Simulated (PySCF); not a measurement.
**C2H11GeNOSi**

C2H11GeNOSi is a small molecule, neutral, singlet. The structure, one conformer, was relaxed in the gas phase by PBE0-D3(BJ)/def2-SVP. No frequency run checks that it is a minimum.

SMILES: [CH3][Ge]([CH3])([OH])[NH][SiH3]

```xyz
17

Ge   -0.522   -0.488    0.291
C    -1.292    0.422   -1.243
C    -1.360   -0.084    1.987
N     1.271   -0.078    0.338
Si    2.242    0.731   -0.847
O    -0.705   -2.259    0.132
H    -0.801    0.108   -2.175
H    -1.186    1.512   -1.142
H    -2.362    0.178   -1.316
H    -1.307    0.994    2.200
H    -0.852   -0.633    2.793
H    -2.415   -0.394    1.973
H     1.729   -0.293    1.219
H     1.918    0.223   -2.218
H     3.684    0.463   -0.554
H     2.058    2.220   -0.889
H    -0.108   -2.625   -0.528
```
(Å; atoms numbered from 1)

Shieldings: GIAO PBE0/pcSseg-1. Shifts are against computed references at the same level: C TMS (σ 184.4 ppm), H TMS (σ 31.27 ppm), Si TMS (σ 352.0 ppm). Core levels by delta-SCF with SCAN, pcX-2 on the ionised atom and pcseg-1 elsewhere, spin-free X2C (2p3/2 is the spin-free 2p value less a third of a first-order spin-orbit splitting); from the vacuum level, for chosen atoms.

Problem. Give the shieldings and core levels atom by atom.

Solution. 
| atoms | bonded to | σ (ppm) | δ (ppm) | core level (eV) |
| --- | --- | --- | --- | --- |
| Ge1 | 2 C + 1 N + 1 O | 1232.5 | - | - |
| C2 | 1 Ge + 3 H | 185.6 | -1.2 | 1s 290.26 |
| C3 | 1 Ge + 3 H | 184.6 | -0.2 | 1s 290.25 |
| N4 | 1 Ge + 1 Si + 1 H | 245.4 | - | 1s 403.78 |
| Si5 | 1 N + 3 H | 409.1 | -57.1 | 2p3/2 106.83 |
| O6 | 1 Ge + 1 H | 281.7 | - | 1s 537.38 |
| H7 H8 H9 | 1 C | 30.81 | 0.46 | - |
| H10 H11 H12 | 1 C | 30.95 | 0.32 | - |
| H13 | 1 N | 31.38 | -0.11 | - |
| H14 H15 H16 | 1 Si | 26.58 | 4.69 | - |
| H17 | 1 O | 31.07 | 0.20 | - |

Values are those of this one static structure, with the three H of a rotating XH3 group averaged; atoms that internal rotation interchanges would show their mean in an NMR spectrum.

Problem. By CAM-B3LYP/def2-SVPD (TDDFT singlets, Tamm-Dancoff triplets, ionisation by delta-SCF), where does absorption start, and what does vertical ionisation take?

Solution. The lowest singlet lies at 6.24 eV (f 0.019), the strongest of the first 6 at 7.80 eV (f 0.068), the lowest triplet at 5.91 eV; vertical ionisation takes 9.34 eV.

Shieldings and excitations lack spin-orbit coupling, which matters at and next to atoms heavier than Zn.

Run times: 3 timed runs behind this (inputs of 17 atoms) took 17 s to 1.8 min of wall time each, on one thread of AMD EPYC 9R45. Among them: PBE0/pcSseg-1 NMR shielding, 17 s; TDDFT CAM-B3LYP/def2-SVPD, 1.8 min. This isn't a like-for-like benchmark. The hosts were shared with other jobs.
